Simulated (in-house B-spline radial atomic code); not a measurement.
A radial electron density 4πr²n(r) was computed for an atom or ion in its tabulated ground configuration with an all-electron radial atomic-structure program (B-spline basis); method: Dirac-Hartree-Fock, average of configuration. Columns: r (bohr), 4πr²n(r) (electrons per bohr), bar.

```
  0.0002    4.168 #
0.000244    5.605 #
0.000298    7.479 ##
0.000364    9.897 ##
0.000445    13.02 ###
0.000543    16.96 ####
0.000663    21.95 #####
0.000809    28.19 ######
0.000988    35.94 ########
 0.00121    45.56 ##########
 0.00147    56.62 #############
  0.0018    70.09 ################
  0.0022    85.28 ###################
 0.00268    101.6 #######################
 0.00327    118.7 ##########################
   0.004    135.3 ##############################
 0.00488    149.5 #################################
 0.00596    159.4 ####################################
 0.00728    163.5 ####################################
 0.00889    161.1 ####################################
  0.0109    153.4 ##################################
  0.0133    144.9 ################################
  0.0162    141.2 ###############################
  0.0198    147.6 #################################
  0.0241    164.5 #####################################
  0.0295    185.6 #########################################
   0.036    197.4 ############################################
  0.0439      191 ###########################################
  0.0536    171.9 ######################################
  0.0655      161 ####################################
  0.0799    173.1 #######################################
  0.0976    193.2 ###########################################
   0.119    187.4 ##########################################
   0.146    150.2 #################################
   0.178      125 ############################
   0.217    134.9 ##############################
   0.265    144.8 ################################
   0.323    116.8 ##########################
   0.395    72.36 ################
   0.482    49.83 ###########
   0.589    43.03 ##########
   0.719     30.5 #######
   0.878    13.78 ###
    1.07     3.68 #
    1.31   0.5029 
     1.6  0.03312 
    1.95 0.0009191 
    2.38 8.288e-06
```

Q: Which atom or ion is it?
A. Fm25+
B. Fm24+
C. Es24+
D. Cf24+

A: B. The area under the curve, ∫4πr²n dr = ∫r·4πr²n d(ln r) on this logarithmic grid, is 76 electrons, which only this option has. The configuration is [Xe] 4f14 5d8.

Cost: a run of the calculation behind this took 0.77 s of wall time on one thread (processor not recorded).
